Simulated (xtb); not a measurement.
xtb input (GFN1-xTB):

```bash
xtb mol.xyz --gfn 1 --sp --chrg -1 --uhf 0
```
mol.xyz:
```
8

C     -1.53205364     0.20257024    -0.14305090
C     -0.28429961    -0.60302195    -0.43480318
N      0.84794030    -0.05271356     0.13938803
C      1.79065501     0.38217537     0.69526916
H     -1.49562287     1.27735800    -0.43847381
H     -1.77492695     0.19674215     0.92748200
H     -2.38894340    -0.24060284    -0.66361594
H     -0.12189952    -0.75484431    -1.50559893
```

Output:

```
           -------------------------------------------------
          |                Calculation Setup                |
           -------------------------------------------------

           -------------------------------------------------
          |                 G F N 1 - x T B                 |
           -------------------------------------------------

        Reference                      10.1021/acs.jctc.7b00118
      * Hamiltonian:
        H0-scaling (s, p, d)           1.850000    2.250000    2.000000
        zeta-weighting                 0.000000
      * Dispersion:
        s8                             2.400000
        a1                             0.630000
        a2                             5.000000
        s9                             0.000000
      * Repulsion:
        kExp                           1.500000
        rExp                           1.000000
      * Coulomb:
        alpha                          2.000000
        third order                    atomic
        anisotropic                    false
      * Halogen bond correction:
        rad-scale                      1.300000
        damping                        0.440000

          ...................................................
          :                      SETUP                      :
          :.................................................:
          :  # basis functions                  24          :
          :  # atomic orbitals                  24          :
          :  # shells                           16          :
          :  # electrons                        22          :
          :  # halogen bonds                     0          :
          :  max. iterations                   250          :
          :  Hamiltonian                  GFN1-xTB          :
          :  restarted?                      false          :
          :  GBSA solvation                  false          :
          :  PC potential                    false          :
          :  electronic temp.          300.0000000     K    :
          :  accuracy                    1.0000000          :
          :  -> integral cutoff          0.2500000E+02      :
          :  -> integral neglect         0.1000000E-07      :
          :  -> SCF convergence          0.1000000E-05 Eh   :
          :  -> wf. convergence          0.2000000E-04 e    :
          :  Broyden damping             0.4000000          :
          :  net charge                         -1          :
          :  unpaired electrons                  0          :
          ...................................................

 iter      E             dE          RMSdq      gap      omega  full diag
   1    -11.8959278 -0.118959E+02  0.903E+00    4.04       0.0  T
   2    -11.9249132 -0.289854E-01  0.515E+00    3.83       1.0  T
   3    -11.9255413 -0.628128E-03  0.166E+00    3.44       1.0  T
   4    -11.9270384 -0.149708E-02  0.229E-01    3.58       1.0  T
   5    -11.9271557 -0.117291E-03  0.230E-02    3.60       1.5  T
   6    -11.9271566 -0.928236E-06  0.614E-03    3.60       5.8  T
   7    -11.9271567 -0.778011E-07  0.226E-04    3.60     156.4  T
   8    -11.9271567 -0.106557E-09  0.553E-05    3.60     639.7  T
   9    -11.9271567 -0.494005E-11  0.182E-05    3.60    1947.9  T

   *** convergence criteria satisfied after 9 iterations ***

         #    Occupation            Energy/Eh            Energy/eV
      -------------------------------------------------------------
         1        2.0000           -0.5073194             -13.8049
       ...           ...                  ...                  ...
         5        2.0000           -0.3145399              -8.5591
         6        2.0000           -0.2900329              -7.8922
         7        2.0000           -0.2744253              -7.4675
         8        2.0000           -0.2421007              -6.5879
         9        2.0000           -0.2096490              -5.7048
        10        2.0000           -0.1588336              -4.3221
        11        2.0000           -0.1000275              -2.7219 (HOMO)
        12                          0.0323058               0.8791 (LUMO)
        13                          0.0529397               1.4406
        14                          0.0760122               2.0684
        15                          0.1258351               3.4241
        16                          0.1330284               3.6199
       ...                                ...                  ...
        24                          1.2414926              33.7827
      -------------------------------------------------------------
                  HL-Gap            0.1323333 Eh            3.6010 eV
             Fermi-level           -0.0338609 Eh           -0.9214 eV

 SCC (total)                   0 d,  0 h,  0 min,  0.008 sec
 SCC setup                      ...        0 min,  0.000 sec (  2.155%)
 Dispersion                     ...        0 min,  0.000 sec (  1.173%)
 classical contributions        ...        0 min,  0.000 sec (  0.465%)
 integral evaluation            ...        0 min,  0.002 sec ( 24.905%)
 iterations                     ...        0 min,  0.003 sec ( 30.693%)
 molecular gradient             ...        0 min,  0.003 sec ( 37.529%)
 printout                       ...        0 min,  0.000 sec (  2.862%)

         :::::::::::::::::::::::::::::::::::::::::::::::::::::
         ::                     SUMMARY                     ::
         :::::::::::::::::::::::::::::::::::::::::::::::::::::
         :: total energy             -11.758790769037 Eh    ::
         :: gradient norm              0.024329782245 Eh/a0 ::
         :: HOMO-LUMO gap              3.600973338155 eV    ::
         ::.................................................::
         :: SCC energy               -11.927156658852 Eh    ::
         :: -> electrostatic           0.129699749394 Eh    ::
         :: repulsion energy           0.170490035377 Eh    ::
         :: dispersion energy         -0.002124145563 Eh    ::
         :: halogen bond corr.         0.000000000000 Eh    ::
         :: add. restraining           0.000000000000 Eh    ::
         :: total charge              -1.000000000000 e     ::
         :::::::::::::::::::::::::::::::::::::::::::::::::::::

           -------------------------------------------------
          |                Property Printout                |
           -------------------------------------------------

    * Orbital Energies and Occupations

         #    Occupation            Energy/Eh            Energy/eV
      -------------------------------------------------------------
         1        2.0000           -0.5073194             -13.8049
         2        2.0000           -0.4226529             -11.5010
         3        2.0000           -0.3699564             -10.0670
         4        2.0000           -0.3281793              -8.9302
         5        2.0000           -0.3145399              -8.5591
         6        2.0000           -0.2900329              -7.8922
         7        2.0000           -0.2744253              -7.4675
         8        2.0000           -0.2421007              -6.5879
         9        2.0000           -0.2096490              -5.7048
        10        2.0000           -0.1588336              -4.3221
        11        2.0000           -0.1000275              -2.7219 (HOMO)
        12                          0.0323058               0.8791 (LUMO)
        13                          0.0529397               1.4406
        14                          0.0760122               2.0684
        15                          0.1258351               3.4241
        16                          0.1330284               3.6199
        17                          0.1563028               4.2532
Note: The following floating-point exceptions are signalling: IEEE_DENORMAL
normal termination of xtb
        18                          0.3849340              10.4746
        19                          0.4066401              11.0652
        20                          0.4305850              11.7168
        21                          0.5147046              14.0058
        22                          0.5912731              16.0894
       ...                                ...                  ...
        24                          1.2414926              33.7827
      -------------------------------------------------------------
                  HL-Gap            0.1323333 Eh            3.6010 eV
             Fermi-level           -0.0338609 Eh           -0.9214 eV

  Mulliken/CM5 charges         n(s)   n(p)   n(d)
     1C    -0.04149 -0.17820   0.995  3.046  0.000
     2C    -0.28132 -0.27109   1.059  3.223  0.000
     3N    -0.09161 -0.29592   1.471  3.621  0.000
     4C    -0.41357 -0.30228   1.565  2.849  0.000
     5H    -0.03920  0.01103   1.039  0.000  0.000
     6H    -0.03569  0.01705   1.036  0.000  0.000
     7H    -0.04739  0.00373   1.047  0.000  0.000
     8H    -0.04974  0.01567   1.050  0.000  0.000

Wiberg/Mayer (AO) data.
largest (>0.10) Wiberg bond orders for each atom

 ---------------------------------------------------------------------------
     #   Z sym  total        # sym  WBO       # sym  WBO       # sym  WBO
 ---------------------------------------------------------------------------
     1   6 C    3.980 --     2 C    0.996     7 H    0.990     6 H    0.987
                             5 H    0.974
     2   6 C    3.348 --     3 N    1.070     1 C    0.996     8 H    0.975
                             4 C    0.255
     3   7 N    3.628 --     4 C    2.537     2 C    1.070
     4   6 C    2.870 --     3 N    2.537     2 C    0.255
     5   1 H    1.012 --     1 C    0.974
     6   1 H    1.035 --     1 C    0.987
     7   1 H    1.031 --     1 C    0.990
     8   1 H    1.021 --     2 C    0.975
 ---------------------------------------------------------------------------

Topologies differ in total number of bonds
Writing topology from bond orders to xtbtopo.mol

 dipole moment from electron density (au)
     X       Y       Z
  -1.4010   0.2708  -0.6047  total (Debye):    3.939

           -------------------------------------------------
          | TOTAL ENERGY              -11.758790769037 Eh   |
          | GRADIENT NORM               0.024329782245 Eh/α |
          | HOMO-LUMO GAP               3.600973338155 eV   |
           -------------------------------------------------

------------------------------------------------------------------------
------------------------------------------------------------------------
 total:
 SCF:
```

It need not be the lowest isomer of its formula. Whether it binds its extra electron was not tested at this geometry.
